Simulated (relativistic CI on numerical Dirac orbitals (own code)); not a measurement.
**Calculated levels, Db⁵⁴⁺**

Calculated at this level of theory: Dirac-Coulomb-Breit CI, separate exchange-only KLI orbitals for each configuration, QED by a radiative potential, unscaled Slater integrals (own radial code, finite nucleus).

Configuration list (outside the closed core [Ar] 3d10 4p6 4d10): 4s²4f⁵, 4s²4f⁴5s, 4s²4f⁴5p, 4s²4f³5s², 4s4f⁶, 4s²4f³5s5p, 4s²4f³5p², 4s²4f⁴6s. Levels of other configurations are missing.

The lowest level is 4s²4f⁵ ⁴G°5/2, with 35 % of that term; Hund's rules for 4s²4f⁵ give ⁶H° with J = 5/2, of which the calculation keeps J, while another term leads.

| No. | Configuration | Term | J | E (cm⁻¹) | % | Lifetime (s) | jj configuration (%) |
| --- | --- | --- | --- | --- | --- | --- | --- |
| 1 | 4s²4f⁵ | ⁴G° | 5/2 | 0 | 35 |  | 4f5/2^5 (97) |
| 2 | 4s²4f⁵ | ⁴G° | 7/2 | 200101 | 38 | 3.29e-06 | 4f5/2^4 4f7/2 (97) |
| 3 | 4s²4f⁵ | ⁶H° | 5/2 | 214326 | 31 | 3.81e-06 | 4f5/2^4 4f7/2 (95) |
| 4 | 4s²4f⁵ | ⁴F° | 3/2 | 222482 | 38 | 6.28e-06 | 4f5/2^4 4f7/2 (98) |
| 5 | 4s²4f⁵ | ⁴D° | 1/2 | 241905 | 36 | 2.78e-03 | 4f5/2^4 4f7/2 (95) |
| 6 | 4s²4f⁵ | ²L° | 15/2 | 246156 | 29 |  | 4f5/2^4 4f7/2 (98) |
| 7 | 4s²4f⁵ | ²H° | 9/2 | 257130 | 23 | 2.45e-04 | 4f5/2^4 4f7/2 (93) |
| 8 | 4s²4f⁵ | ⁴I° | 11/2 | 270542 | 20 | 2.60e-02 | 4f5/2^4 4f7/2 (95) |
| 9 | 4s²4f⁵ | ²K° | 13/2 | 276821 | 23 | 3.93e-03 | 4f5/2^4 4f7/2 (94) |
| 10 | 4s²4f⁵ | ²G° | 7/2 | 294922 | 19 | 4.54e-05 | 4f5/2^4 4f7/2 (87) |
| 11 | 4s²4f⁵ | ²G° | 9/2 | 321020 | 17 | 1.73e-04 | 4f5/2^4 4f7/2 (88) |
| 12 | 4s²4f⁵ | ²D° | 5/2 | 340924 | 18 | 2.35e-05 | 4f5/2^4 4f7/2 (90) |
| 13 | 4s²4f⁵ | ²H° | 11/2 | 352309 | 24 | 3.11e-04 | 4f5/2^4 4f7/2 (87) |
| 14 | 4s²4f⁵ | ⁴P° | 3/2 | 364437 | 26 | 1.33e-04 | 4f5/2^4 4f7/2 (95) |
| 15 | 4s²4f⁵ | ⁶H° | 9/2 | 434926 | 38 | 1.75e-06 | 4f5/2^3 4f7/2^2 (93) |
| 16 | 4s²4f⁵ | ⁶F° | 5/2 | 446221 | 34 | 1.60e-06 | 4f5/2^3 4f7/2^2 (96) |
| 17 | 4s²4f⁵ | ⁴M° | 15/2 | 452434 | 35 | 3.71e-06 | 4f5/2^3 4f7/2^2 (98) |
| 18 | 4s²4f⁵ | ⁴F° | 3/2 | 458763 | 46 | 2.46e-06 | 4f5/2^3 4f7/2^2 (97) |
| 19 | 4s²4f⁵ | ⁶H° | 11/2 | 459165 | 40 | 3.47e-06 | 4f5/2^3 4f7/2^2 (90) |
| 20 | 4s²4f⁵ | ⁶F° | 7/2 | 459971 | 21 | 2.14e-06 | 4f5/2^3 4f7/2^2 (88) |
| 21 | 4s²4f⁵ | ²P° | 1/2 | 463580 | 49 | 2.38e-06 | 4f5/2^3 4f7/2^2 (94) |
| 22 | 4s²4f⁵ | ⁴D° | 7/2 | 465517 | 27 | 3.54e-05 | 4f5/2^4 4f7/2 (82) |
| 23 | 4s²4f⁵ | ⁴L° | 13/2 | 466535 | 31 | 4.11e-06 | 4f5/2^3 4f7/2^2 (93) |
| 24 | 4s²4f⁵ | ⁴M° | 17/2 | 469418 | 52 | 5.10e-06 | 4f5/2^3 4f7/2^2 (99) |
| 25 | 4s²4f⁵ | ⁴F° | 5/2 | 488373 | 18 | 2.62e-06 | 4f5/2^3 4f7/2^2 (88) |
| 26 | 4s²4f⁵ | ⁴G° | 7/2 | 492065 | 37 | 4.73e-06 | 4f5/2^3 4f7/2^2 (92) |
| 27 | 4s²4f⁵ | ⁶F° | 9/2 | 497453 | 26 | 4.53e-06 | 4f5/2^3 4f7/2^2 (88) |
| 28 | 4s²4f⁵ | ⁴L° | 15/2 | 501932 | 48 | 7.82e-06 | 4f5/2^3 4f7/2^2 (97) |
| 29 | 4s²4f⁵ | ²N° | 21/2 | 502246 | 46 |  | 4f5/2^3 4f7/2^2 (99) |
| 30 | 4s²4f⁵ | ²N° | 19/2 | 502546 | 37 | 2.05e-03 | 4f5/2^3 4f7/2^2 (96) |
| 31 | 4s²4f⁵ | ⁴H° | 9/2 | 507603 | 33 | 6.17e-06 | 4f5/2^3 4f7/2^2 (93) |
| 32 | 4s²4f⁵ | ⁴P° | 3/2 | 509292 | 38 | 5.28e-06 | 4f5/2^3 4f7/2^2 (95) |
| 33 | 4s²4f⁵ | ²M° | 17/2 | 510562 | 52 | 2.66e-03 | 4f5/2^3 4f7/2^2 (99) |
| 34 | 4s²4f⁵ | ²H° | 11/2 | 513867 | 25 | 1.04e-05 | 4f5/2^3 4f7/2^2 (95) |
| 35 | 4s²4f⁵ | ⁴K° | 13/2 | 514432 | 34 | 7.13e-06 | 4f5/2^3 4f7/2^2 (97) |
| 36 | 4s²4f⁵ | ²K° | 13/2 | 520713 | 33 | 9.94e-06 | 4f5/2^3 4f7/2^2 (97) |
| 37 | 4s²4f⁵ | ⁴I° | 9/2 | 532424 | 22 | 4.00e-06 | 4f5/2^3 4f7/2^2 (95) |
| 38 | 4s²4f⁵ | ⁶F° | 11/2 | 533213 | 26 | 4.39e-06 | 4f5/2^3 4f7/2^2 (82) |
| 39 | 4s²4f⁵ | ⁴G° | 5/2 | 537058 | 38 | 7.69e-06 | 4f5/2^3 4f7/2^2 (93) |
| 40 | 4s²4f⁵ | ²K° | 15/2 | 547731 | 40 | 1.62e-05 | 4f5/2^3 4f7/2^2 (97) |
| 41 | 4s²4f⁵ | ²F° | 7/2 | 553262 | 24 | 5.72e-06 | 4f5/2^3 4f7/2^2 (90) |
| 42 | 4s²4f⁵ | ⁴G° | 5/2 | 559540 | 41 | 2.80e-06 | 4f5/2^3 4f7/2^2 (95) |
| 43 | 4s²4f⁵ | ²H° | 11/2 | 561978 | 36 | 6.23e-06 | 4f5/2^3 4f7/2^2 (95) |
| 44 | 4s²4f⁵ | ⁴H° | 7/2 | 570359 | 33 | 1.06e-05 | 4f5/2^3 4f7/2^2 (95) |
| 45 | 4s²4f⁵ | ²D° | 3/2 | 570550 | 29 | 5.65e-06 | 4f5/2^3 4f7/2^2 (97) |

Energies count from the lowest computed level; ° marks odd parity; lifetimes are radiative, by E1, M1, E2, M2 decay to levels of this space only; some are left blank where a channel outside the calculation adds to the decay or the decay crosses a small, uncertain gap. Filled j subshells are mostly left out of the jj labels.

The mean weight of the leading LS term, summed over parents, in these 45 levels is 33 %, and that of the leading jj configuration (from the same eigenvectors) 94 %, so jj coupling describes them better and the LS labels are nominal.

At this charge energies of transitions that change n are usually good to better than 1 %, and those within a shell (Δn = 0) to a few per cent.

LS names give the leading component of a level, which can be under half, so a name can repeat, a term be missing and a line seem to break the LS rules.

The calculation behind this took 1.4 s on one thread (processor not recorded).
